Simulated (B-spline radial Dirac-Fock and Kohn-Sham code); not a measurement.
## Binding energies of Rf⁶³⁺

System: Rf⁶³⁺, [Kr] 4d5 (predicted ground configuration); nuclear rms radius 5.9532 fm (A = 267).

Model: ΔSCF Dirac-Fock with Breit, self-energy and vacuum polarisation, finite nucleus, configuration average. Program: a radial atomic solver. Correlation and solid-state effects are left out. Energies are counted from the vacuum level.

All terms are in eV, carry their sign (relaxation lowers the binding energy) and add up to the binding energy; ⟨r⟩ is the mean radius of the orbital in the initial state.

| subshell | −ε (Koopmans) | relaxation | Breit | self-energy | vacuum polarisation | binding energy | ⟨r⟩ (bohr) |
| --- | --- | --- | --- | --- | --- | --- | --- |
| 1s | 161808.3 | -77.71 | -747.87 | -575.02 | 175.12 | 160582.8 | 0.011 |
| 2s | 34949.7 | -31.48 | -101.70 | -103.36 | 31.15 | 34744.3 | 0.046 |
| 2p1/2 | 33961.4 | -38.09 | -166.94 | -16.67 | 5.84 | 33745.6 | 0.037 |
| 2p3/2 | 26756.4 | -29.43 | -80.06 | -9.68 | -0.83 | 26636.4 | 0.049 |
| 3s | 11884.8 | -8.54 | -23.03 | -24.81 | 7.62 | 11836.1 | 0.120 |
| 3p1/2 | 11439.2 | -9.86 | -37.12 | -4.75 | 1.61 | 11389.0 | 0.112 |
| 3p3/2 | 9666.4 | -7.29 | -17.34 | -2.90 | -0.26 | 9638.6 | 0.132 |
| 3d3/2 | 8999.4 | -9.77 | -15.91 | 1.27 | -0.30 | 8974.7 | 0.113 |
| 3d5/2 | 8669.8 | -8.83 | -10.91 | 0.49 | -0.27 | 8650.3 | 0.119 |
| 4s | 5505.2 | -1.39 | -7.60 | -8.11 | 2.50 | 5490.6 | 0.244 |
| 4p1/2 | 5292.9 | -1.59 | -11.87 | -1.53 | 0.54 | 5278.4 | 0.239 |
| 4p3/2 | 4703.9 | -1.16 | -5.43 | -0.98 | -0.09 | 4696.2 | 0.269 |
| 4d | 4339.3 | -1.27 | -3.82 | 0.22 | -0.09 | 4334.4 | 0.263 |

For the deepest level, K (1s), the Breit terms make up -0.466 % of the binding energy, QED -0.249 % and orbital relaxation -0.048 %.

Spin-orbit splittings: 2p 7109.2 eV, 3p 1750.4 eV, 3d 324.3 eV, 4p 582.2 eV.

Going to the tabulated ground configuration of the next ion removes an electron from N4,5 (4d), computed at 4334.4 eV. NIST lists 4287 ± 19 eV as the ionisation energy of this species (theoretical), -47.39 eV from the computed value. Where a p, d or f shell is open in either ion the computed value averages over both j values and all terms, while the table refers to the lowest levels; that difference holds spin-orbit splitting (largest in heavy or highly charged ions), term energies where several electrons share open shells, and correlation, and it can reach 10 % or more.
